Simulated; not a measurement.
The numbers below are computed, except where a source is named.
All-electron atom: the holmium ion Ho2+ in [Kr] 4d10 4f11 5s1.75 5p6 6p0.25 (fractional occupations, a model configuration).

Code: a radial shooting solver on a logarithmic mesh with Libxc functionals. Model: scalar-relativistic Kohn-Sham, r2SCAN, spin-polarised, spherical densities, finite nucleus; open shells are filled with parallel spins first (spin-orbit coupling, left out, can overturn this in heavy ions); meta-GGA in the generalised Kohn-Sham scheme; Fermi nuclear charge, rms radius 5.2022 fm.

Energy parts (Ry):
part                       energy
total                 -25230.7240
kinetic                27283.2351
electron-nucleus      -61754.2157
Hartree                 9781.0726
exchange-correlation    -540.8160

Orbitals (lengths in bohr, moments of r in powers of bohr; r(90%) holds 90 % of the orbital's charge):
orbital  occ.  eigenvalue (Ry)  r(90%)
1s up       1        -4085.374  0.0376
1s down     1        -4085.371  0.0376
2s up       1        -685.9957   0.136
2s down     1        -685.9945   0.136
2p up       3        -607.6372   0.127
2p down     3        -607.6352   0.127
3s up       1        -154.7886   0.337
3s down     1        -154.6702   0.336
3p up       3        -130.7207   0.342
3p down     3        -130.6021   0.342
3d up       5        -100.1542   0.323
3d down     5        -100.0625   0.323
4s up       1        -31.94986   0.745
4s down     1        -31.69047   0.745
4p up       3        -23.99463   0.800
4p down     3        -23.73616   0.800
4d up       5        -13.20247   0.897
4d down     5        -12.94258   0.898
4f up       7         -1.49705    1.43
4f down     4         -1.26249    1.50
5s up       1         -5.05744    1.83
5s down  0.75         -4.90891    1.86
5p up       3         -3.17786    2.18
5p down     3         -3.07617    2.21
6p up    0.25         -0.79327    6.05
6p down     0         -0.71854    6.13

The highest occupied level is 6p up at -10.793 eV. Spin moment in Bohr magnetons: 3.5. The electron density at the nucleus is 8.468e+05 e/bohr^3 (large components only). Summed over all electrons, <r^2> = 41.53 bohr^2, which gives a Langevin (diamagnetic) susceptibility term of -32.9 x 10^-6 cm^3/mol.

Timing: the calculation behind this took 0.26 s of wall time on one thread (processor not recorded).
